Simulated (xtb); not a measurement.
xtb input (GFN1-xTB):

```bash
xtb mol.xyz --gfn 1 --sp --chrg 0 --uhf 0
```
mol.xyz:
```
3

B     -0.00000000    -0.00000000    -0.63426056
O     -0.00000000    -0.00000000    -1.83903293
Cl     0.00000000     0.00000000     1.05197449
```

Output:

```
           -------------------------------------------------
          |                Calculation Setup                |
           -------------------------------------------------

           -------------------------------------------------
          |                 G F N 1 - x T B                 |
           -------------------------------------------------

        Reference                      10.1021/acs.jctc.7b00118
      * Hamiltonian:
        H0-scaling (s, p, d)           1.850000    2.250000    2.000000
        zeta-weighting                 0.000000
      * Dispersion:
        s8                             2.400000
        a1                             0.630000
        a2                             5.000000
        s9                             0.000000
      * Repulsion:
        kExp                           1.500000
        rExp                           1.000000
      * Coulomb:
        alpha                          2.000000
        third order                    atomic
        anisotropic                    false
      * Halogen bond correction:
        rad-scale                      1.300000
        damping                        0.440000

          ...................................................
          :                      SETUP                      :
          :.................................................:
          :  # basis functions                  18          :
          :  # atomic orbitals                  17          :
          :  # shells                            7          :
          :  # electrons                        16          :
          :  # halogen bonds                     1          :
          :  max. iterations                   250          :
          :  Hamiltonian                  GFN1-xTB          :
          :  restarted?                      false          :
          :  GBSA solvation                  false          :
          :  PC potential                    false          :
          :  electronic temp.          300.0000000     K    :
          :  accuracy                    1.0000000          :
          :  -> integral cutoff          0.2500000E+02      :
          :  -> integral neglect         0.1000000E-07      :
          :  -> SCF convergence          0.1000000E-05 Eh   :
          :  -> wf. convergence          0.2000000E-04 e    :
          :  Broyden damping             0.4000000          :
          :  net charge                          0          :
          :  unpaired electrons                  0          :
          ...................................................

 iter      E             dE          RMSdq      gap      omega  full diag
   1    -10.4342807 -0.104343E+02  0.919E+00    8.47       0.0  T
   2    -10.5258079 -0.915272E-01  0.510E+00    7.91       1.0  T
   3    -10.5283603 -0.255244E-02  0.268E+00    8.08       1.0  T
   4    -10.5293523 -0.991933E-03  0.361E-01    7.97       1.0  T
   5    -10.5297934 -0.441138E-03  0.280E-02    8.01       2.1  T
   6    -10.5297956 -0.224044E-05  0.888E-03    8.01       6.5  T
   7    -10.5297959 -0.228035E-06  0.275E-04    8.01     210.0  T
   8    -10.5297959 -0.246807E-09  0.102E-04    8.01     567.6  T
   9    -10.5297959 -0.152749E-10  0.718E-05    8.01     804.6  T

   *** convergence criteria satisfied after 9 iterations ***

         #    Occupation            Energy/Eh            Energy/eV
      -------------------------------------------------------------
         1        2.0000           -0.9545618             -25.9749
         2        2.0000           -0.7801887             -21.2300
         3        2.0000           -0.6170032             -16.7895
         4        2.0000           -0.5718108             -15.5598
         5        2.0000           -0.5718108             -15.5598
         6        2.0000           -0.5441789             -14.8079
         7        2.0000           -0.5028713             -13.6838
         8        2.0000           -0.5028713             -13.6838 (HOMO)
         9                         -0.2086295              -5.6771 (LUMO)
        10                         -0.2086295              -5.6771
        11                         -0.1753099              -4.7704
        12                         -0.0848370              -2.3085
        13                         -0.0848370              -2.3085
       ...                                ...                  ...
        17                          1.2464164              33.9167
      -------------------------------------------------------------
                  HL-Gap            0.2942419 Eh            8.0067 eV
             Fermi-level           -0.3557504 Eh           -9.6805 eV

 SCC (total)                   0 d,  0 h,  0 min,  0.004 sec
 SCC setup                      ...        0 min,  0.000 sec (  3.586%)
 Dispersion                     ...        0 min,  0.000 sec (  1.698%)
 classical contributions        ...        0 min,  0.000 sec (  1.753%)
 integral evaluation            ...        0 min,  0.001 sec ( 20.856%)
 iterations                     ...        0 min,  0.002 sec ( 42.963%)
 molecular gradient             ...        0 min,  0.001 sec ( 22.740%)
 printout                       ...        0 min,  0.000 sec (  5.976%)

         :::::::::::::::::::::::::::::::::::::::::::::::::::::
         ::                     SUMMARY                     ::
         :::::::::::::::::::::::::::::::::::::::::::::::::::::
         :: total energy             -10.447094238061 Eh    ::
         :: gradient norm              0.028617430986 Eh/a0 ::
         :: HOMO-LUMO gap              8.006728736133 eV    ::
         ::.................................................::
         :: SCC energy               -10.529795857329 Eh    ::
         :: -> electrostatic           0.046593472668 Eh    ::
         :: repulsion energy           0.083297170660 Eh    ::
         :: dispersion energy         -0.000595551392 Eh    ::
         :: halogen bond corr.         0.000000000000 Eh    ::
         :: add. restraining           0.000000000000 Eh    ::
         :: total charge              -0.000000000000 e     ::
         :::::::::::::::::::::::::::::::::::::::::::::::::::::

           -------------------------------------------------
          |                Property Printout                |
           -------------------------------------------------

    * Orbital Energies and Occupations

         #    Occupation            Energy/Eh            Energy/eV
      -------------------------------------------------------------
         1        2.0000           -0.9545618             -25.9749
         2        2.0000           -0.7801887             -21.2300
         3        2.0000           -0.6170032             -16.7895
         4        2.0000           -0.5718108             -15.5598
         5        2.0000           -0.5718108             -15.5598
         6        2.0000           -0.5441789             -14.8079
         7        2.0000           -0.5028713             -13.6838
         8        2.0000           -0.5028713             -13.6838 (HOMO)
         9                         -0.2086295              -5.6771 (LUMO)
        10                         -0.2086295              -5.6771
        11                         -0.1753099              -4.7704
        12                         -0.0848370              -2.3085
        13                         -0.0848370              -2.3085
        14                         -0.0214505              -0.5837
        15                         -0.0214505              -0.5837
        16                          0.1712473               4.6599
        17                          1.2464164              33.9167
      -------------------------------------------------------------
Note: The following floating-point exceptions are signalling: IEEE_DENORMAL
normal termination of xtb
                  HL-Gap            0.2942419 Eh            8.0067 eV
             Fermi-level           -0.3557504 Eh           -9.6805 eV

  Mulliken/CM5 charges         n(s)   n(p)   n(d)
     1B     0.55331  0.42254   0.850  1.596  0.000
     2O    -0.48215 -0.43872   1.718  4.764  0.000
     3Cl   -0.07117  0.01618   1.924  5.161 -0.015

Wiberg/Mayer (AO) data.
largest (>0.10) Wiberg bond orders for each atom

 ---------------------------------------------------------------------------
     #   Z sym  total        # sym  WBO       # sym  WBO       # sym  WBO
 ---------------------------------------------------------------------------
     1   5 B    3.316 --     2 O    2.101     3 Cl   1.215
     2   8 O    2.223 --     1 B    2.101     3 Cl   0.122
     3  17 Cl   1.337 --     1 B    1.215     2 O    0.122
 ---------------------------------------------------------------------------

Topologies differ in total number of bonds
Writing topology from bond orders to xtbtopo.mol

 dipole moment from electron density (au)
     X       Y       Z
   0.0000  -0.0000   1.1007  total (Debye):    2.798

           -------------------------------------------------
          | TOTAL ENERGY              -10.447094238061 Eh   |
          | GRADIENT NORM               0.028617430986 Eh/α |
          | HOMO-LUMO GAP               8.006728736133 eV   |
           -------------------------------------------------

------------------------------------------------------------------------
------------------------------------------------------------------------
 total:
 SCF:
```
